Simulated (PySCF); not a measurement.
IAO charges from PBE0/pcSseg-1 densities (PySCF) at GFN2-xTB geometries, gas phase, one conformer each. Species are given as SMILES. The IAO scheme counts the electrons in orthogonalised intrinsic atomic orbitals, a minimal basis polarised so that it spans the occupied orbitals exactly.

(1) Rank these species by the lowest charge on any of their atoms, highest value first.
A. `CS[Si@](C#N)([SiH2]N)[SiH2]C#N`
B. `C(OC(F)(F)F)[N+](C)(C)C`
C. `C[SiH](C)O[SiH](C)C`
D. `FCSCC[SiH3]`

(2) For each of these, name the hydrogen and the heavy atom of highest charge and the atom of lowest charge, and give the mean charge of the hydrogens: `[F:1][CH2:2][S:3][CH2:4][CH2:5][SiH3:6]`; `[CH3:1][CH:2]([CH3:3])[Si@@H:4]([F:5])[SH:6]`; `[CH3:1][N+:2]([CH3:3])([CH3:4])[CH2:5][O:6][C:7]([F:8])([F:9])[F:10]`; `[CH3:1][SiH:2]([CH3:3])[O:4][SiH:5]([CH3:6])[CH3:7]`; `[CH3:1][S:2][Si@:3]([C:4]#[N:5])([SiH2:6][NH2:7])[SiH2:8][C:9]#[N:10]`; `[F:1][CH2:2][SiH2:3][CH2:4][CH2:5][SH:6]`; `[F:1][SiH2:2][O:3][SiH2:4][Cl:5]`.

Results:

(1) B (-0.370 e), D (-0.539 e), A (-0.842 e), C (-0.880 e).

(2) 
```
                        SMILES                   H of highest charge  its q (e)       heavy atom of highest charge  its q (e)             atom of lowest charge  its q (e)  mean q of all H (e)
                   FCSCC[SiH3]          H on C2 (methylene hydrogen)     +0.164                 Si6 (SiH3 silicon)     +0.592  C5 (sp3 carbon bound to silicon)     -0.539               +0.063
              CC(C)[Si@@H](F)S            H on C2 (methine hydrogen)     +0.151       Si4 (fluorine-bound silicon)     +1.129       F5 (silicon-bound fluorine)     -0.538               +0.107
         C[N+](C)(C)COC(F)(F)F  H on C1 or H on C4 (methyl hydrogen)     +0.198                    C7 (CF3 carbon)     +0.959                 O6 (ether oxygen)     -0.370               +0.187
           C[SiH](C)O[SiH](C)C  H on C6 or H on C1 (methyl hydrogen)     +0.158  Si5 or Si2 (oxygen-bound silicon)     +1.163              O4 (siloxane oxygen)     -0.880               +0.109
CS[Si@](C#N)([SiH2]N)[SiH2]C#N                H on N7 (N–H hydrogen)     +0.270                 Si6 (SiH2 silicon)     +0.663       N7 (silicon-bound nitrogen)     -0.842               +0.074
                   FC[SiH2]CCS          H on C5 (methylene hydrogen)     +0.167                 Si3 (SiH2 silicon)     +0.746  C4 (sp3 carbon bound to silicon)     -0.534               +0.084
              F[SiH2]O[SiH2]Cl              H on Si4 (Si–H hydrogen)     -0.143       Si2 (fluorine-bound silicon)     +1.302              O3 (siloxane oxygen)     -0.888               -0.152
```

'Or' marks atoms within 0.002 e of each other.

Time and hardware: 7 timed runs behind this (PBE0/pcSseg-1 NMR shielding; inputs of 9 to 21 atoms) needed 15 to 83 s of wall time each (median 35 s), on one thread of various Arm Neoverse and Intel Xeon processors (where recorded). Some hosts were shared, so the times are rough.
